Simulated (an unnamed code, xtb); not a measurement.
Ranking isomers of C2H2AlO

4 gas-phase structures of C2H2AlO, found in a search over its isomers (lower ones may exist). Each was relaxed with GFN2-xTB; where two conformers were screened, the lower at r2SCAN-D4/def2-SVP is listed:

A. a doublet given by its coordinates
B. `C=[C][O][Al]`, a doublet
C. `C#[C][Al][OH]`, a doublet
D. `C#C[O][AlH]`, a doublet

A (Å):

```
atom    x (Å)    y (Å)   z (Å)
   C  -2.3778   0.6777  1.9024
   C  -1.8106   1.5339  1.0392
  Al  -1.1717  -0.5458  0.8583
   O  -0.9062   1.0316  0.1484
   H  -3.1020   0.9789  2.6424
   H  -1.9728   2.6037  0.9441
```

Close contacts (Å): C1–C2 1.34, C1–Al3 2.01, C2–Al3 2.18, C2–O4 1.37, Al3–O4 1.75, C1–H5 1.08, C2–H6 1.09.

Task: Estimate their order in r2SCAN-D4/def2-SVP energy at these geometries, lowest first.

Result: Calculated order at r2SCAN-D4/def2-SVP: A (0.0), C (4.0), B (9.6), D (26.7) kcal/mol. CCSD(T)/def2-SVP after further relaxation puts C lowest instead.

Energies above the lowest of each column, in kcal/mol; the last columns are at PBE0-D3(BJ)/def2-SVP geometries and were run for some of them only (a dash: not run or not comparable):

```csv
structure,GFN2-xTB,HF/STO-3G,r2SCAN-D4/def2-SVP,PBE0-D3(BJ)/def2-SVP,CCSD(T)/def2-SVP
A,9.0,0.0,0.0,0.0,6.1
C,5.2,26.1,4.0,3.9,0.0
B,21.0,2.8,9.6,8.2,11.1
D,0.0,29.9,26.7,–,–
```

CCSD(T)/def2-SVP puts C lowest of those it was run on; GFN2-xTB picks D, HF/STO-3G picks A, r2SCAN-D4/def2-SVP picks A, PBE0-D3(BJ)/def2-SVP picks A. CCSD(T)/def2-SVP orders those it was run on as C (0.0), A (6.1), B (11.1) kcal/mol. Flexible structures stand in one conformer each, not always the lowest. Frequencies (PBE0-D3(BJ)/def2-SVP) were run for A, B, C alone. Open shells are spin-unrestricted, some with notable spin contamination.

Over these structures GFN2-xTB departs from r2SCAN-D4/def2-SVP by 12.7 kcal/mol on average once a common shift is removed. The r2SCAN-D4/def2-SVP energy: about 7.9 s on a shared host (unnamed code).

Hardware used for the timed runs behind this: one thread of Intel Xeon at 2.5 GHz (Skylake/Cascade Lake). The machines were shared, and the unnamed code was a development build.
